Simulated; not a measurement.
CH6BNOSi, SMILES `B/N=C(/O)[SiH3]`. Total charge 0; spin multiplicity 1.

```xyz
11

B     1.811   -0.528   -1.198
N     0.763   -0.471   -0.331
C    -0.215   -0.342    0.425
O    -0.547   -1.265    1.360
Si   -1.390    1.153    0.397
H     1.657   -1.049   -2.267
H     2.868   -0.069   -0.868
H     0.094   -1.988    1.312
H    -2.765    0.676    0.105
H    -0.912    2.072   -0.660
H    -1.363    1.810    1.726
```

(1) List the harmonic frequencies (cm⁻¹, unscaled) at PBE0-D4/def2-TZVP. (Best estimate.)

(2) Is this a minimum?

(3) Give the ideal-gas thermochemistry at 298.15 K and 1 bar (rigid rotor, harmonic oscillator; point group Cs, symmetry number 1).

(4) And at 400, 500, 600, 800 and 1000 K?

Answers

(1) The calculation gave: 60, 103, 191, 238, 356, 442, 488, 574, 620, 674, 703, 903, 919, 937, 939, 969, 1038, 1166, 1288, 1366, 1933, 2240, 2249, 2270, 2557, 2633, 3762.

(2) Yes, all 27 modes are real.

(3) Zero-point energy 189.1 kJ/mol; H(298) − E = 210.5 kJ/mol; entropy 346.9 J/(mol·K), of which translation 164.5, rotation 111.7, vibration 70.6; G(298) − E = 107.0 kJ/mol. Modes under 100 cm⁻¹ are hindered rotations or soft bends, so the harmonic entropy is rough.

(4) 
| T (K) | H − E (kJ/mol) | S (J/mol/K) | G − E (kJ/mol) |
| --- | --- | --- | --- |
| 400 | 223.0 | 383.0 | 69.8 |
| 500 | 237.5 | 415.1 | 29.9 |
| 600 | 253.5 | 444.4 | -13.1 |
| 800 | 289.4 | 495.9 | -107.3 |
| 1000 | 329.1 | 540.1 | -211.0 |

Wall-clock times of runs on this molecule (11 atoms): PBE0-D4/def2-TZVP relaxation, 47 s; PBE0-D4/def2-TZVP vibrational analysis, 2.2 min. They ran on 4 threads of Arm Neoverse V2. The hosts were shared, so the times are rough. The program was a development build.
